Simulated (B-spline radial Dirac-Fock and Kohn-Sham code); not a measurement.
**Electron momentum distribution of Es²⁴⁺: Compton profiles**

System: the Es²⁴⁺ ion in the configuration [Xe] 4f14 5d7.

The run's input, task.json:

```json
{"items": [{
  "Z": 99,
  "q": 24,
  "cfg": [[1, 0, 2], [2, 0, 2], [2, 1, 6], [3, 0, 2], [3, 1, 6], [3, 2, 10], [4, 0, 2], [4, 1, 6], [4, 2, 10], [4, 3, 14], [5, 0, 2], [5, 1, 6], [5, 2, 7]],
  "A": 252,
  "rrms": 5.8505,
  "do": ["scatter"],
  "s": [0.0, 0.05, 0.1, 0.15, 0.2, 0.25, 0.3, 0.35, 0.4, 0.45, 0.5, 0.6, 0.7, 0.8, 0.9, 1.0, 1.1, 1.2, 1.4, 1.6, 1.8, 2.0, 2.5, 3.0, 3.5, 4.0, 5.0, 6.0],
  "pz": [0, 0.1, 0.14, 0.21, 0.29, 0.42, 0.61, 0.87, 1.2, 1.8, 2.6, 3.7, 5.3, 7.6, 11.0, 16.0, 22.0, 32.0, 46.0, 66.0, 94.0],
  "hv_scatter": [2000, 10000, 17479.3, 30000, 50000, 100000, 200000, 500000]
}]}
```

Run with: `python xray_run.py task.json out`

Model: the impulse approximation on relativistic Hartree-Fock (Dirac-Fock) wave functions, averaged over the configuration. Program: a radial finite-basis atomic code. pz is in atomic units of momentum; subshell profiles are per electron, for a selection of subshells; open shells are spread over both j values by their weights.

| pz | J total | J 2p3/2 | J 3s1/2 | J 4p1/2 | J 5d5/2 |
| --- | --- | --- | --- | --- | --- |
| 0 | 4.312 | 0.0140 | 0.0522 | 0.0633 | 0.109 |
| 0.42 | 4.296 | 0.0140 | 0.0521 | 0.0633 | 0.109 |
| 0.61 | 4.277 | 0.0140 | 0.0520 | 0.0633 | 0.109 |
| 0.87 | 4.240 | 0.0140 | 0.0517 | 0.0633 | 0.109 |
| 1.2 | 4.172 | 0.0140 | 0.0512 | 0.0632 | 0.109 |
| 1.8 | 3.979 | 0.0140 | 0.0500 | 0.0628 | 0.107 |
| 2.6 | 3.593 | 0.0140 | 0.0477 | 0.0613 | 0.0964 |
| 3.7 | 2.950 | 0.0140 | 0.0435 | 0.0566 | 0.0644 |
| 5.3 | 2.236 | 0.0140 | 0.0360 | 0.0441 | 0.0205 |
| 7.6 | 1.662 | 0.0139 | 0.0246 | 0.0228 | 0.00712 |
| 11 | 1.020 | 0.0136 | 0.0117 | 0.00653 | 0.00479 |
| 16 | 0.5312 | 0.0128 | 0.00459 | 0.00457 | 0.000810 |
| 22 | 0.2850 | 0.0109 | 0.00398 | 0.00255 | 0.000542 |
| 32 | 0.1225 | 0.00712 | 0.00241 | 0.000390 | 0.000270 |
| 46 | 0.04833 | 0.00314 | 0.000455 | 0.000257 | 4.91e-05 |
| 66 | 0.01801 | 0.000859 | 0.000123 | 0.000141 | 4.69e-06 |
| 94 | 0.006869 | 0.000159 | 0.000105 | 4.14e-05 | < 1e-6 |

J(0) = 4.312. The 5p3/2 subshell gives the largest part, 13 %.

Mean momentum ⟨p⟩ by subshell (a.u.): 1s1/2 129, 2s1/2 45.8, 2p1/2 59.0, 2p3/2 45.1, 3s1/2 22.4, 3p1/2 26.6, 3p3/2 22.4, 3d3/2 26.9, 3d5/2 25.7, 4s1/2 12.1, 4p1/2 13.6, 4p3/2 11.9, 4d3/2 13.5, 4d5/2 13.0, 4f5/2 14.4, 4f7/2 14.2, 5s1/2 6.56, 5p1/2 7.13, 5p3/2 6.46, 5d3/2 6.92, 5d5/2 6.73.

Values without a named source are computed, but for edge energies of neutral atoms, which are taken from tables.
